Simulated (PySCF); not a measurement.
## Deuteron quadrupole couplings in `F/C=C(/F)[C@H]([SiH3])O[SiH3]`

C₃H₈F₂OSi₂.
SMILES with atom numbers: `[F:1]/[CH:2]=[C:3](/[F:4])[C@H:5]([SiH3:6])[O:7][SiH3:8]` (hydrogens: H9 on C2; H10 on C5; H11, H12, H13 on Si6; H14, H15, H16 on Si8)

Geometry (GFN2-xTB, Å), atoms numbered from 1 in this order:
```
atom  x, y, z in Å
F1    -1.209   -0.931   -1.750
C2    -1.748   -1.000   -0.524
C3    -1.194   -0.399    0.521
F4    -1.853   -0.503    1.700
C5     0.035    0.428    0.592
Si6   -0.262    2.239    0.003
O7     1.046   -0.002   -0.284
Si8    1.915   -1.376   -0.254
H9    -2.652   -1.588   -0.486
H10    0.392    0.388    1.628
H11   -1.299    2.843    0.843
H12    1.023    2.914    0.158
H13   -0.678    2.154   -1.391
H14    2.595   -1.508    1.039
H15    1.079   -2.562   -0.444
H16    2.805   -1.087   -1.364
```

Level: PBE0/pcSseg-1 (PySCF, non-relativistic); Q(2H) = 0.00286 b; rigid geometry, the same for H and D, with no vibrational averaging.

Question: Rank these positions by the coupling χzz of a deuteron there, largest first.
A. H9 (vinylic hydrogen)
B. H14 (Si–H hydrogen)
C. H13 (Si–H hydrogen)
D. H10 (methine hydrogen)

Answer: A (217 kHz), D (194 kHz), C (111 kHz), B (105 kHz).

Tabulate Vzz, the asymmetry η and χzz = 234.96 MHz × Q × Vzz for every hydrogen position.

```
atom  bonded to  bond length (Å)  Vzz (au)     η  χzz (kHz)
  H9         C2            1.079    0.3228  0.13        217
 H10         C5            1.097    0.2886  0.08        194
 H11        Si6            1.464    0.1606  0.01        108
 H12        Si6            1.460    0.1650  0.02        111
 H13        Si6            1.458    0.1655  0.02        111
 H14        Si8            1.467    0.1563  0.04        105
 H15        Si8            1.464    0.1590  0.04        107
 H16        Si8            1.451    0.1696  0.02        114
```

Average by the element that carries the hydrogen.

on C: 205 kHz over 2 positions, mean bond length 1.088 Å; on Si: 109 kHz over 6 positions, mean bond length 1.461 Å.

How does χzz go with the bond length over the 6 Si–H bonds?

A straight-line fit has a slope of -5.7 kHz for each 0.01 Å, with a correlation coefficient of -0.97, over lengths from 1.451 to 1.467 Å. The longer bonds have the smaller couplings here.

Give the 2H NMR doublet splittings at H10 for a magnetic field along the z, y and x axes of the gradient: 3χ/2, 3χ(1 + η)/4, 3χ(1 − η)/4.

With |χ| = 193.9 kHz and η = 0.079: 291, 157 and 134 kHz, to first order and without motion.

Geometry: GFN2-xTB, one conformer, isolated molecule. GFN2-xTB bond lengths can be off by several hundredths of an ångström, more for odd bonds, and the gradients follow them. With a basis this small, the couplings can be 20 % off.

The PBE0/pcSseg-1 NMR shielding run behind this (16 atoms in its input) took 53 s of wall time on one thread of Arm Neoverse N1, with a peak memory of 0.9 GiB. The host was shared with other jobs, which can slow a run.
